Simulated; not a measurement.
The numbers below are computed, except where a source is named.
All-electron atom: the tantalum ion Ta5+ in [Xe] 4f14.

Code: a radial shooting solver on a logarithmic mesh with Libxc functionals. Model: Dirac Kohn-Sham, PBE, spin-unpolarised, spherical densities, finite nucleus; Fermi nuclear charge, rms radius 5.3507 fm.

Energy parts (hartree):
total: -15618.8389
kinetic: 17526.3544
electron-nucleus: -38804.4192
Hartree: 5974.8579
exchange-correlation: -315.6321

Orbitals (lengths in bohr, moments of r in powers of bohr; r(90%) holds 90 % of the orbital's charge):
orbital  occ.  eigenvalue (hartree)  r(90%)      <r^2>
1s1/2       2             -2473.681  0.0340  0.0004789
2s1/2       2             -426.5149   0.122   0.007318
2p1/2       2             -407.7894   0.108   0.005233
2p3/2       4             -361.1123   0.118   0.006436
3s1/2       2             -99.33409   0.300    0.04786
3p1/2       2             -90.99455   0.292    0.04397
3p3/2       4             -80.94495   0.312    0.05059
3d3/2       4             -66.83877   0.285    0.03931
3d5/2       6             -64.64950   0.291    0.04114
4s1/2       2             -21.93784   0.659     0.2378
4p1/2       2             -18.49656   0.676     0.2459
4p3/2       4             -16.18376   0.724     0.2818
4d3/2       4             -10.52347   0.776     0.3096
4d5/2       6             -10.09861   0.793     0.3233
4f5/2       6              -3.06127    1.04     0.4935
4f7/2       8              -2.98785    1.06     0.5096
5s1/2       2              -4.76310    1.55      1.319
5p1/2       2              -3.74110    1.71      1.579
5p3/2       4              -3.39468    1.84      1.821

The highest occupied level is 4f7/2 at -81.303 eV. The density falls to 0.001 e/bohr^3 at r = 2.74 bohr.

The calculation behind this took 0.19 s of wall time on one thread (processor not recorded).
